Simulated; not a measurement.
Task: The astatine ion At49+, [Kr]. Calculated with a radial shooting solver on a logarithmic mesh with Libxc functionals: non-relativistic Kohn-Sham, LDA (Slater exchange, Perdew-Wang correlation), spin-polarised, spherical densities, point nucleus. Every spin shell is full or empty, so the densities are truly spherical. Functionals are evaluated on that one density, not self-consistently. Rank these exchange functionals by their error against the exact value of the orbitals, and give that value: LDA, PBEsol, revPBE, PW86, OPTX, WC, AM05, EV93, APBE, TPSS, MS2, Tao-Mo, TASK, MVS.

Result: Exact: -281.000 hartree. From best to worst, with 100 (|E| - |E exact|)/|E exact| (equal figures are ties): MVS -0.03, PW86 -0.23, EV93 -0.24, revPBE -0.24, APBE +0.31, TPSS -0.33, MS2 -0.61, WC -0.82, Tao-Mo -0.83, OPTX +1.43, TASK -2.14, PBEsol -2.19, AM05 -4.38, LDA -4.75.

The run behind this took 0.14 s of wall time on one thread (processor not recorded).
